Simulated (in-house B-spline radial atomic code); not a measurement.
**Am⁵⁺: [Rn] 5f4**

Level of theory: Dirac-Kohn-Sham OLYP, spherical fractional occupations, Fermi nucleus of rms radius 5.9048 fm; calculated with a radial B-spline atomic code at the basis-set limit.

Screening seen three ways: the hydrogenic charge with the same mean radius, Z_r = [3n² - l(l+1)]/(2<r>), the one with the same energy, Z_e = n√(-2ε), and Slater's rules. Values are occupation-weighted means over j. An effective charge above Z reflects the relativistic contraction of the inner shells.

```json
{"shell": "1s", "electrons": "2", "ε (eV)": "-125130", "<r> (bohr)": "0.01302", "Z_r": "115.20", "Z_e": "95.90", "Slater": "94.70"}
{"shell": "2s", "electrons": "2", "ε (eV)": "-23721", "<r> (bohr)": "0.0538", "Z_r": "111.53", "Z_e": "83.51", "Slater": "90.85"}
{"shell": "2p", "electrons": "6", "ε (eV)": "-19935", "<r> (bohr)": "0.05043", "Z_r": "99.15", "Z_e": "76.56", "Slater": "90.85"}
{"shell": "3s", "electrons": "2", "ε (eV)": "-6099.4", "<r> (bohr)": "0.1402", "Z_r": "96.27", "Z_e": "63.52", "Slater": "83.75"}
{"shell": "3p", "electrons": "6", "ε (eV)": "-5036.8", "<r> (bohr)": "0.1441", "Z_r": "86.73", "Z_e": "57.72", "Slater": "83.75"}
{"shell": "3d", "electrons": "10", "ε (eV)": "-3979.5", "<r> (bohr)": "0.1328", "Z_r": "79.05", "Z_e": "51.31", "Slater": "73.85"}
{"shell": "4s", "electrons": "2", "ε (eV)": "-1630.1", "<r> (bohr)": "0.3038", "Z_r": "79.00", "Z_e": "43.78", "Slater": "67.25"}
{"shell": "4p", "electrons": "6", "ε (eV)": "-1277.3", "<r> (bohr)": "0.3262", "Z_r": "70.51", "Z_e": "38.76", "Slater": "67.25"}
{"shell": "4d", "electrons": "10", "ε (eV)": "-886.29", "<r> (bohr)": "0.3405", "Z_r": "61.68", "Z_e": "32.28", "Slater": "55.85"}
{"shell": "4f", "electrons": "14", "ε (eV)": "-504.77", "<r> (bohr)": "0.3338", "Z_r": "53.92", "Z_e": "24.36", "Slater": "44.45"}
{"shell": "5s", "electrons": "2", "ε (eV)": "-415.14", "<r> (bohr)": "0.6256", "Z_r": "59.94", "Z_e": "27.62", "Slater": "37.35"}
{"shell": "5p", "electrons": "6", "ε (eV)": "-302.08", "<r> (bohr)": "0.6996", "Z_r": "52.17", "Z_e": "23.56", "Slater": "37.35"}
{"shell": "5d", "electrons": "10", "ε (eV)": "-173.57", "<r> (bohr)": "0.8165", "Z_r": "42.25", "Z_e": "17.86", "Slater": "23.85"}
{"shell": "6s", "electrons": "2", "ε (eV)": "-107.56", "<r> (bohr)": "1.329", "Z_r": "40.63", "Z_e": "16.87", "Slater": "13.85"}
{"shell": "6p", "electrons": "6", "ε (eV)": "-77.507", "<r> (bohr)": "1.571", "Z_r": "33.73", "Z_e": "14.32", "Slater": "13.85"}
{"shell": "5f", "electrons": "4", "ε (eV)": "-61.128", "<r> (bohr)": "1.136", "Z_r": "27.72", "Z_e": "10.60", "Slater": "15.95"}
```

The least bound orbital is 5f7/2 at -60.48 eV, while the most diffuse is 6p3/2 (<r> = 1.633 bohr against 1.145 bohr): energy order and size order differ.

Spin-orbit splittings of the orbital energies (j = l + 1/2 above j = l - 1/2 when positive): 2p 4493 eV, 3p 1044 eV, 3d 208.3 eV, 4p 277 eV, 4d 50.49 eV, 4f 13.55 eV, 5p 68.68 eV, 5d 10.39 eV, 6p 13.3 eV, 5f 1.505 eV.

For the 1s electron the small component carries 13.7 % of the norm, the zero-frequency Breit interaction raises the level by 572.4 eV, self-energy by 399.7 eV, and vacuum polarisation lowers it by 104.5 eV.

Cost: the run behind this needed 2.6 s of wall time on one thread (processor not recorded).
